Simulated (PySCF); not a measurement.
CHCl2FOSi, SMILES O=C[Si](F)(Cl)Cl. Atoms are numbered in the order given.

```xyz
7

O     -2.2838    -0.9907    -0.7690
C     -1.8501    -0.0684    -0.1236
Si     0.0166     0.0819     0.3071
F      0.1756     0.1862     1.9101
Cl     1.0392    -1.5410    -0.3682
Cl     0.7305     1.8207    -0.5044
H     -2.5272     0.7597     0.2384
```
Charge 0, spin multiplicity 1.

Geometry optimised at r2SCAN-D4/def2-SVP. This is a generated structure with no PubChem entry under its InChIKey; it may be hypothetical. The values are those of a single conformer.

Computed with PBE/def2-TZVP in PySCF.

ESP charges are fitted to the potential on shells at 1.4 to 2.0 van der Waals radii. Atomic charges (e):

| atom | Mulliken | meta-Löwdin | IAO | Löwdin | ESP fit |
|---|---|---|---|---|---|
| O1 | -0.17 | -0.30 | -0.31 | 0.17 | [?] |
| C2 | -0.01 | 0.03 | -0.03 | -0.40 | [?] |
| Si3 | 0.65 | 1.10 | 1.23 | -0.54 | 0.12 |
| F4 | -0.25 | -0.46 | -0.50 | 0.04 | -0.13 |
| Cl5 | -0.15 | -0.22 | -0.25 | 0.32 | [?] |
| Cl6 | -0.17 | -0.24 | -0.27 | 0.29 | [?] |
| H7 | 0.09 | 0.09 | 0.12 | 0.11 | 0.02 |

Question: Complete the blanks. (An estimate is asked for; the answer gives what the named calculation found.)

Answer: 
- O1, ESP fit: -0.35
- C2, ESP fit: 0.39
- Cl5, ESP fit: -0.01
- Cl6, ESP fit: -0.05

Computed Mayer and Wiberg (Löwdin basis) orders of the bonds:
| bond | Mayer | Wiberg |
|---|---|---|
| O1–C2 | 2.09 | 2.83 |
| C2–Si3 | 0.90 | 1.05 |
| Si3–F4 | 1.17 | 1.75 |
| Si3–Cl5 | 1.27 | 1.91 |
| Si3–Cl6 | 1.22 | 1.87 |
| C2–H7 | 0.87 | 0.88 |
